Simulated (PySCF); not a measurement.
Compound: C3H7NSi2.
Numbering: `[N:1]#[C:2]/[C:3]([SiH3:4])=[CH:5]/[SiH3:6]` (hydrogens: H7, H8, H9 on Si4; H10 on C5; H11, H12, H13 on Si6)

Computed by this run: PBE0-D3(BJ)/def2-SVP geometry optimisation, gas phase in PySCF; density fitting, grid level 1; the optimiser is geomeTRIC in internal coordinates, started from a GFN2-xTB structure with every atom displaced at random (about 0.01 Å).

Step 0: E = -20447.8926 eV
```
atom  x, y, z in Å  |  force x, y, z in eV/Å
N1     -2.2863    2.3287    0.1039   -4.461   4.838   0.081
C2     -1.5336    1.5052    0.0873    3.434  -3.682  -0.075
C3     -0.6137    0.4545    0.0739    1.374  -0.522  -0.002
Si4    -1.3239   -1.2791    0.1619   -0.860   0.334   0.023
C5      0.7123    0.7436    0.0098   -0.345  -0.263   0.113
Si6     2.1378   -0.4740    0.0124   -0.546   0.240   0.305
H7     -0.6329   -2.0452    1.1894    0.407  -0.414   0.428
H8     -1.1891   -1.8927   -1.1597    0.049  -0.357  -0.453
H9     -2.7735   -1.1337    0.5266    0.194  -0.102  -0.063
H10     0.9856    1.7991   -0.0111    0.056   0.312  -0.050
H11     2.4390   -0.8456    1.4094    0.162  -0.102   0.294
H12     1.7798   -1.6694   -0.7454   -0.153  -0.566  -0.313
H13     3.2612    0.2030   -0.6090    0.690   0.283  -0.287
```

Step 1: E = -20448.1391 eV
```
atom  x, y, z in Å  |  force x, y, z in eV/Å
N1     -2.3425    2.4225    0.1025    0.438  -0.548  -0.053
C2     -1.5582    1.5591    0.0716   -0.467   0.592   0.022
C3     -0.6168    0.4835    0.0575   -0.048  -0.045   0.054
Si4    -1.3376   -1.2765    0.1192    0.069  -0.140   0.030
C5      0.7075    0.7621    0.0501    0.090   0.103  -0.043
Si6     2.1233   -0.4777    0.0466    0.054  -0.037  -0.048
H7     -0.5358   -2.0686    1.1028   -0.038   0.028  -0.027
H8     -1.2433   -1.9361   -1.2172    0.000   0.058  -0.008
H9     -2.7607   -1.2083    0.5493    0.002   0.036   0.011
H10     0.9950    1.8253    0.0343   -0.029  -0.067   0.027
H11     2.5420   -0.7932    1.4459   -0.026   0.005   0.008
H12     1.7111   -1.7390   -0.6420    0.002   0.038   0.020
H13     3.2787    0.1412   -0.6710   -0.047  -0.024   0.008
```

Step 2: E = -20448.1436 eV
```
atom  x, y, z in Å  |  force x, y, z in eV/Å
N1     -2.3659    2.3997    0.0772    0.093  -0.139  -0.029
C2     -1.5658    1.5566    0.0681   -0.092   0.158   0.037
C3     -0.6084    0.4936    0.0724   -0.014   0.046  -0.007
Si4    -1.3099   -1.2746    0.1253    0.001  -0.051   0.003
C5      0.7143    0.7840    0.0581    0.007  -0.071  -0.009
Si6     2.1039   -0.4850    0.0444    0.070   0.039   0.012
H7     -0.5071   -2.0685    1.1021   -0.015   0.002  -0.001
H8     -1.2101   -1.9090   -1.2217   -0.008   0.020  -0.008
H9     -2.7335   -1.2098    0.5553    0.001   0.012   0.008
H10     1.0062    1.8438    0.0465   -0.035  -0.008   0.000
H11     2.5166   -0.8090    1.4434   -0.005  -0.006   0.003
H12     1.6571   -1.7337   -0.6407   -0.005   0.011  -0.002
H13     3.2655    0.1062   -0.6807    0.002  -0.011  -0.008
```

Question: Estimate the geometry and energy of step 3. (The exact step hangs on the optimiser's Hessian estimate; all steps are aligned on step 2, rigid shifts and turns removed.)

Answer: E = -20448.1436 eV, largest force 0.336 eV/Å
```
atom  x, y, z in Å  |  force x, y, z in eV/Å
N1     -2.3672    2.3826    0.0552   -0.218   0.204  -0.016
C2     -1.5636    1.5480    0.0666    0.269  -0.196   0.042
C3     -0.6075    0.4826    0.0846    0.045  -0.045  -0.040
Si4    -1.3341   -1.2769    0.1302   -0.006   0.034  -0.012
C5      0.7180    0.7639    0.0637   -0.081   0.009   0.022
Si6     2.1348   -0.4763    0.0440   -0.065   0.002   0.042
H7     -0.5485   -2.0944    1.0981    0.020  -0.021   0.007
H8     -1.2513   -1.8888   -1.2275   -0.008  -0.012  -0.009
H9     -2.7543   -1.1795    0.5658    0.002  -0.016   0.003
H10     0.9973    1.8254    0.0533    0.028   0.059  -0.015
H11     2.5545   -0.7928    1.4427    0.009   0.001  -0.003
H12     1.7038   -1.7303   -0.6378   -0.009  -0.033  -0.010
H13     3.2809    0.1310   -0.6893    0.013   0.015  -0.010
```

The energy changes by 0.0000 eV. The first-order estimate −F·Δx gives -0.0063 eV and the mean of the old and new forces, exact on a quadratic surface, -0.0009 eV. The step makes an angle of 80° with the force vector and moves no atom by more than 0.049 Å.

The cost below is that of the whole optimisation. Hardware: one thread of an Arm Neoverse V2 (shared host). Cost: 39 s of wall time, 0.50 GiB resident at most.
